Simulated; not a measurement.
Reactions of C$_{2}$H$_{4}$FNSi (`N#C[SiH2]CF`).

Calculated with an electronic-structure code (gas phase, PBE0-D4/def2-TZVP geometries, no zero-point term in ΔE). CBS: MP2 limit from def2 TZ/QZ plus the TZ coupled-cluster correction, frozen cores. This one scheme is used for every species. DFT in def2-TZVPP. Elements past krypton have def2 core potentials. For Br, Sn outer-core shells are correlated without core-valence functions, which leaves a few kJ/mol of doubt a bond. Scalar relativity is left out up to krypton. Each species was taken in one conformer, which may not be the lowest.

| reaction | r2SCAN-D4 (kJ/mol) | HF/CBS(def2) (kJ/mol) | CCSD/CBS(def2) (kJ/mol) | PBE0-D4 (kJ/mol) |
| --- | --- | --- | --- | --- |
| `N#C[SiH2]CF` + `CC#N` → `N#CCC#N` + `FC[SiH3]` | 90 | 90 | 89 | 84 |
| `N#C[SiH2]CF` + HBr → `FC[SiH2]Br` + `C#N` | -56 | -58 | -59 | -57 |
| `N#C[SiH2]CF` + `COB(O)Cl` → `CO[SiH2]C#N` + `OB(Cl)CF` | 27 | 20 | 23 | 29 |
| `N#C[SiH2]CF` + `BC[SiH](F)Cl` → `BC[SiH2]CF` + `N#C[SiH](F)Cl` | 18 | 23 | 19 | 19 |
| `N#C[SiH2]CF` + `BrC1CCCC1` → `FC[SiH2]Br` + `N#CC1CCCC1` | -102 | -106 | -99 | -105 |
| `N#C[SiH2]CF` + `CCO` → `CCOC#N` + `FC[SiH3]` | 91 | 101 | 111 | 92 |
| `N#C[SiH2]CF` + `[OH][SnH3]` → `FC[O][SnH3]` + `N#C[SiH3]` | 10 | 1 | 14 | 13 |
| `N#C[SiH2]CF` + `[CH3][Zn][NH2]` → `C[SiH2]C#N` + `[NH2][Zn][CH2]F` | -8 | -8 | -6 | -7 |
| `N#C[SiH2]CF` + `F[SiH2][SiH2]Cl` → `FC[SiH2][SiH2]F` + `N#C[SiH2]Cl` | 3 | 8 | 5 | 4 |
| `N#C[SiH2]CF` + `NBO` → `NBOCF` + `N#C[SiH3]` | 25 | 11 | 27 | 26 |

Problem. Give the CCSD(T)/CBS values in the same order. (An estimate is asked.)

Solution. The calculation gave: 89, -59, 24, 18, -96, 110, 14, -6, 4, 27 kJ/mol.

Largest T1 diagnostic: 0.015, for `[NH2][Zn][CH2]F`.

Wall-clock times of runs on species here (2 to 16 atoms): PBE0-D4/def2-TZVPP single point (28 runs), 0.3 to 15 s each on 2 to 4 threads, plus one NVIDIA H100 GPU for 2 of the runs; PBE0-D4/def2-TZVP vibrational analysis (25 runs), 3.5 s to 4.1 min each on 2 to 4 threads, plus one NVIDIA H100 GPU for 2 of the runs. They ran on various AMD EPYC, Arm Neoverse and Intel Xeon processors (where recorded). Some hosts and some GPUs were shared with other jobs. The program was a development build.
